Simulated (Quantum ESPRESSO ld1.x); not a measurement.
Es III, configuration [Rn] 5f11. Method: scalar-relativistic Kohn-Sham, LDA (Slater exchange, VWN5 correlation), spin-polarised, spherical densities, point nucleus; open shells are filled with parallel spins first; computed with ld1.x of Quantum ESPRESSO 7.5.

Radial electron density D(r) = 4 pi r^2 rho(r):

r (bohr)  D(r) (e/bohr)   spin D(r)
0.001529          53.81  -0.0000415
0.002089          73.82  -0.0000548
0.002854          97.14  -0.0000681
0.003899          120.8  -0.0000778
0.005369          139.9  -0.0000788
0.007335          146.9  -0.0000698
0.01002           140.1  -0.0000646
0.0138            128.4   -0.000111
0.01885           133.5   -0.000291
0.02576           166.1   -0.000681
0.03547           197.8    -0.00108
0.04845           183.8    0.000999
0.0662            157.7      0.0201
0.09044           182.5       0.109
0.1245            183.2       0.372
0.1701            128.8       0.751
0.2324            139.2       0.786
0.3201            120.9       0.176
0.4373            59.68       0.199
0.5974            50.01        1.85
0.8227            36.46        3.17
1.124             20.49        2.50
1.536             11.09        1.14
2.098             3.972       0.302
2.889            0.7009      0.0429
3.947           0.05861     0.00333
5.392          0.002160   0.0000775

D(r) has 4 maxima, at r = 0.00728, 0.0378, 0.107, 0.260 bohr, and minima at 0.0153, 0.0673, 0.187 bohr, inside which lie 1.82, 10.77, 30.28 electrons.

Time and hardware: the run behind this took 1.1 s of wall time on one thread (processor not recorded).
